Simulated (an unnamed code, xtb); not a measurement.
PBE-D3(BJ) against CCSD(T) for MgHCl, multiplicity 1. Each level is taken at its own relaxed geometries (xtb for GFN-FF, GFN2-xTB; the unnamed code for the rest; where no basis is named, def2-TZVP; correlated levels with the program's default frozen cores; DFT functionals carry a dispersion term only where D3 is named; B3LYP without a tag has the VWN-RPA local term).

The structure compared is the lowest at CCSD(T) among those that both levels reach and that pass the checks made (modes over 15 cm⁻¹, clear bonding, no singlet with degenerate open orbitals and, where defined, T1 under 0.022 for singlets or 0.03 for open shells and <S²> within 0.1 of the pure value). Its geometry at CCSD(T):

```xyz
3

Mg     0.1680     0.0000    -0.0311
H      1.8216     0.0000    -0.3375
Cl    -1.9895     0.0000     0.3686
```
Charge 0, spin multiplicity 1.

```tsv
quantity	GFN-FF	GFN2-xTB	B3LYP/6-31G*	HF	PBE-D3(BJ)	B3LYP (VWN5)-D3(BJ)	MP2	CCSD(T)
mean Cl–Mg bond (Å)	2.314	2.108	2.211	2.194	[?]	2.195	2.193	2.194
mean Mg–H bond (Å)	1.763	1.571	1.692	1.688	[?]	1.681	1.676	1.682
highest mode (cm⁻¹)	-	1511	1660	1716	[?]	1677	1709	1670
harmonic zero-point energy (kcal/mol)	-	3.08	3.97	4.08	[?]	3.96	4.05	3.98
```

Problem. Estimate the withheld PBE-D3(BJ) values from the levels shown.

Solution. 
- mean Cl–Mg bond (Å), PBE-D3(BJ): 2.201
- mean Mg–H bond (Å), PBE-D3(BJ): 1.695
- highest mode (cm⁻¹), PBE-D3(BJ): 1630
- harmonic zero-point energy (kcal/mol), PBE-D3(BJ): 3.85

PBE-D3(BJ) − CCSD(T): mean Cl–Mg bond (Å) +0.007; mean Mg–H bond (Å) +0.013; highest mode (cm⁻¹) -40; harmonic zero-point energy (kcal/mol) -0.13.

A dash: that level gave no like point that passes the checks, or, for GFN-FF, its modes and saddle points are not compared.

The ab initio and DFT runs are restricted. Only some starts were tried; other isomers or loose complexes may lie lower. Modes are matched by rank, not by symmetry. 

CCSD(T) is a level with limits of its own, so these are differences from it and not errors. Differences are taken before rounding.
MP2, CCSD(T): Frozen core orbitals: 6, fewer than the noble-gas cores hold.
GFN-FF builds its bonding topology from the geometry at which each relaxation starts.
Bonds are judged by distance (1.2 times the sum of covalent radii, 1.32 for bridging hydrogen, 1.5 where pieces are held stiffly; atoms across a flat four-ring of two O, N, S or halogen bridges, and doubly bridged s-block atoms, are not joined).
